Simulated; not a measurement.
Reaction (formal exchange of groups at the Si–N bond): `N[SiH2]C[SiH2]Cl` + CH₄ → `C[SiH2]C[SiH2]Cl` + NH₃

Program: an electronic-structure code. Geometries: PBE0-D4/def2-TZVP. ΔE: electronic, gas phase. CBS: MP2 limit from def2 TZ/QZ plus the TZ coupled-cluster correction, frozen cores. This one scheme is used for every species. Functionals use def2-TZVPP. One conformer a species, not always the lowest.

Question: Is it downhill or uphill in electronic energy at CCSD(T)/CBS, and by how much? (An estimate is asked.)

Answer: The calculation gave: Uphill: ΔE = +0.54 eV.

Question: What do these levels give: PBE0-D4, MP2/def2-TZVPP, CCSD/def2-TZVPP, SCS-MP2/def2-QZVPP, HF/CBS(def2), MP2/CBS(def2)? (An estimate is asked.)

Answer: Computed: PBE0-D4 0.50, MP2/def2-TZVPP 0.56, CCSD/def2-TZVPP 0.54, SCS-MP2/def2-QZVPP 0.57, HF/CBS(def2) 0.63, MP2/CBS(def2) 0.56 eV.

Largest T1 diagnostic among the species: 0.010.

In def2-TZVPP, CCSD(T) changes the Hartree–Fock value by −0.10 eV (the triples alone add −0.01 eV) and MP2 changes it by −0.07 eV.

Wall-clock times of runs on species here: MP2/def2-QZVPP single point (2 runs), 4.3 to 45 s each. They ran on 2 to 4 threads of AMD EPYC 7R13 or Arm Neoverse V1, plus one NVIDIA H100 GPU for one of the runs. Shared hosts and GPUs; development build.
